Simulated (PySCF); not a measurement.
Ga2(mu-F)2(F)4 (F₆Ga₂), SMILES [F][Ga]([F])[F].[F][Ga]([F])[F] (of the two monomers; the molecule is their bridged dimer), neutral, multiplicity 1.

Geometry optimised at PBE-D3(BJ)/def2-SVP. The isomer is the one that the SMILES or the coordinates give; other isomers of the formula were not compared.

These are PBE-D3(BJ)/def2-SVP (PySCF) values and carry that method's errors.

Frequencies are harmonic and unscaled.

| mode | ν (cm⁻¹) | IR (km/mol) | moving atoms (share of kinetic energy) |
|---|---|---|---|
| 1 | 42 | 1.1 | F 100 % |
| 2 | 75 | 0.0 | F 100 % |
| 3 | 115 | 0.0 | F 65 %, Ga 35 % |
| 4 | 132 | 0.0 | F 91 %, Ga 9 % |
| 5 | 155 | 0.0 | F 100 % |
| 6 | 159 | 0.0 | Ga 53 %, F 47 % |
| 7 | 162 | 41.4 | F 81 %, Ga 19 % |
| 8 | 164 | 69.4 | F 81 %, Ga 19 % |
| 9 | 239 | 34.7 | F 86 %, Ga 14 % |
| 10 | 250 | 0.0 | Ga 69 %, F 31 % |
| 11 | 388 | 0.0 | F 94 % |
| 12 | 453 | 91.5 | F 74 %, Ga 26 % |
| 13 | 478 | 192.2 | F 83 %, Ga 17 % |
| 14 | 502 | 0.0 | F 92 % |
| 15 | 669 | 78.8 | F 90 %, Ga 10 % |
| 16 | 683 | 0.0 | F 87 %, Ga 13 % |
| 17 | 756 | 0.0 | F 70 %, Ga 30 % |
| 18 | 761 | 126.1 | F 69 %, Ga 31 % |
